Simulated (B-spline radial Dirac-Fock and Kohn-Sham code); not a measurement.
Level of theory: Dirac-Fock energy differences between relaxed states, corrected for Breit and QED terms; a radial finite-basis atomic code. No correlation.

**Question.** An atom or ion in its tabulated ground configuration has these computed binding energies (the last is its least bound level). Which is it?

| level | binding energy (eV) |
| --- | --- |
| 1s | 150550.5 |
| 2s | 30566.7 |
| 2p1/2 | 29594.6 |
| 4s | 3353.7 |
| 4f5/2 | 1890.3 |
| 4f7/2 | 1868.7 |
| 5p | 1427.2 |

**Answer.** No³⁸⁺: Z = 102 with 64 electrons, [Kr] 4d10 4f14 5s2 5p2. The hydrogen-like estimate √(E/Ry) = 105.2 for the K level lies 3.2 above Z (screening lowers it, relativity raises it); the outermost level, at 1427.2 eV, fixes the charge.

**Question.** An atom or ion in its tabulated ground configuration has these computed binding energies (the last is its least bound level). Which is it?

```
level  binding energy (eV)
   1s              72607.2
   2s              15107.4
2p1/2              14564.8
   3s               5531.8
3p1/2               5301.4
3p3/2               4976.9
   3d               4603.4
```

**Answer.** W⁵⁰⁺: Z = 74 with 24 electrons, [Ar] 3d6. The hydrogen-like estimate √(E/Ry) = 73.1 for the K level lies 0.9 below Z (screening lowers it, relativity raises it); the outermost level, at 4603.4 eV, fixes the charge.
